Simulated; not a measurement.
Reaction (formal exchange of groups at the Si–N bond): `C=N[SiH2]O[SiH3]` + `N=CC=O` → `O=C[SiH2]O[SiH3]` + `C=NC=N`

Isolated molecules relaxed with PBE0-D4/def2-TZVP; ΔE leaves out vibrations. CBS: MP2 limit from def2 TZ/QZ plus the TZ coupled-cluster correction, frozen cores. DFT in def2-TZVPP. One conformer a species, not always the lowest.

(1) Is it downhill or uphill in electronic energy at CCSD(T)/CBS, and by how much? (An estimate is asked.)

(2) What do these levels give: r2SCAN-D4, ωB97M-V, PBE0, MP2/def2-TZVPP, SCS-MP2/def2-TZVPP, CCSD/def2-TZVPP? (Best estimate.)

Largest T1 diagnostic among the species: 0.015.

Results:

(1) The calculation gave: Uphill: ΔE = +70.9 kJ/mol.

(2) Computed: r2SCAN-D4 66.0, ωB97M-V 69.9, PBE0 64.3, MP2/def2-TZVPP 74.7, SCS-MP2/def2-TZVPP 74.6, CCSD/def2-TZVPP 72.1 kJ/mol.

From PBE to PBE0 (25 % exact exchange), in def2-TZVPP and without D4, ΔE moves by +4.7 kJ/mol.

Wall times of runs on species here: CCSD(T)/def2-TZVPP single point (4 runs), 25 s to 3.6 min each. They ran on 2 to 4 threads of Arm Neoverse V1 or Arm Neoverse V2 (where recorded). Some shared hosts; development build.
